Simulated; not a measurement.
All-electron atom: Cs3+ in [Kr] 4d9 5s2 5p5 (not the ground configuration). Method: Dirac Kohn-Sham, LDA (Slater exchange, Perdew-Wang correlation), spin-unpolarised, spherical densities, finite nucleus; open shells fill j = l - 1/2 first; Fermi nuclear charge, rms radius 4.8041 fm; computed with a radial shooting solver on a logarithmic mesh with Libxc functionals.

Normalised radial functions P(r) = r R(r) (large component), r in bohr:

```
   r/bohr * 5s1/2, o 4f7/2 (the largest magnitude, 0.933, reaches the edge; | marks zero, & curves that meet)
 0.001207                             o*
  0.00183                             o*
 0.002796                             o *
 0.004239                             o  *
 0.006425                             o  *
 0.009818                             o   *
  0.01488                             o   *
  0.02256                             o  *
  0.03448                            *o
  0.05226                        *    o
  0.07922                      *      o
   0.1211                            *|o
   0.1835                             |   o   *
   0.2782                             |      * o
   0.4251                    *        |                o
   0.6444                 *           |                      o
   0.9768                             |           *           o
    1.493                             |                  o       *
    2.263                             |           o   *
     3.43                             |  *o
    5.241                             *o
```

5s1/2: eigenvalue -56.797 eV, 4 radial nodes at r = 0.0323, 0.128, 0.340, 0.817 bohr, <r> = 1.63 bohr, 90 % of the charge inside 2.33 bohr. 4f7/2 (empty): eigenvalue -23.179 eV, 0 radial nodes, <r> = 1.30 bohr, 90 % of the charge inside 2.25 bohr.

Time and hardware: the run behind this took 0.16 s of wall time on one thread (processor not recorded).
